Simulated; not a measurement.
Results of a calculation; reference values are marked as such.
Species: Rf II. Configuration: [Hg] 5f14 6p5 6d1 7s2 7d1 (not the ground configuration).

Level of theory: Dirac Kohn-Sham, PBEsol, spin-unpolarised, spherical densities, finite nucleus; open shells fill j = l - 1/2 first; Fermi nuclear charge, rms radius 5.95 fm (estimated from 0.836 A^(1/3) + 0.57 fm) (a radial shooting solver on a logarithmic mesh with Libxc functionals).

Energy parts (eV):
part                       energy
total                 -1053149.24
kinetic                1396861.76
electron-nucleus      -2817151.46
Hartree                 383361.23
exchange-correlation    -16220.77

Orbitals (lengths in bohr, moments of r in powers of bohr; r(90%) holds 90 % of the orbital's charge):
orbital  occ.  eigenvalue (eV)       <r^4>      <r>   <1/r>  r(90%)
1s1/2       2        -157090.0   9.903e-08  0.01125   155.7  0.0212
2s1/2       2        -30832.82  0.00001251  0.04626   40.67  0.0741
2p1/2       2        -29926.32   6.797e-06  0.03663   40.86  0.0632
2p3/2       4        -22738.37  0.00001646  0.04864   26.31  0.0792
3s1/2       2        -8088.137   0.0004455   0.1214   14.52   0.180
3p1/2       2        -7657.498   0.0003666   0.1130   14.48   0.172
3p3/2       4        -5949.397   0.0006950   0.1344   10.61   0.202
3d3/2       4        -5272.751   0.0004256   0.1151   10.51   0.179
3d5/2       6        -4955.332   0.0005052   0.1211   9.847   0.187
4s1/2       2        -2215.000    0.008550   0.2613   6.222   0.375
4p1/2       2        -2010.598    0.008399   0.2576   6.125   0.374
4p3/2       4        -1538.750     0.01470   0.2978   4.801   0.429
4d3/2       4        -1217.477     0.01439   0.2904   4.631   0.429
4d5/2       6        -1135.821     0.01661   0.3016   4.395   0.445
4f5/2       6        -712.4265     0.01470   0.2827   4.168   0.433
4f7/2       8        -689.2225     0.01572   0.2880   4.079   0.440
5s1/2       2        -536.9576      0.1337   0.5259   2.847   0.741
5p1/2       2        -449.9780      0.1512   0.5389   2.738   0.766
5p3/2       4        -323.2779      0.2689   0.6224   2.223   0.884
5d3/2       4        -196.2336      0.3952   0.6731   2.007   0.976
5d5/2       6        -177.7367      0.4654   0.7008   1.909    1.02
5f5/2       6         -35.4063       1.970   0.9198   1.435    1.44
5f7/2       8         -32.3861       2.261   0.9473   1.393    1.49
6s1/2       2         -93.1280       2.997    1.139   1.197    1.61
6p1/2       2         -65.7834       4.504    1.248   1.078    1.79
6p3/2       3         -44.6194       9.610    1.503  0.8607    2.17
6d3/2       1         -15.7634       45.31    2.124  0.5991    3.20
6d5/2       0         -14.3303       57.20    2.250  0.5628    3.39
7s1/2       2         -16.6102       114.6    2.817  0.4508    4.03
7d3/2       1          -3.8509        3369    6.561  0.1896    9.42
7d5/2       0          -3.7070        3803    6.779  0.1836    9.70

The highest occupied level is 7d3/2 at -3.851 eV. The configuration is held as typed, so some empty levels lie below it. The electron density at the nucleus is 1.716e+07 e/bohr^3. Summed over all electrons, <r^2> = 111.6 bohr^2, which gives a Langevin (diamagnetic) susceptibility term of -88.4 x 10^-6 cm^3/mol.

The run behind this took 0.3 s of wall time on one thread (processor not recorded).
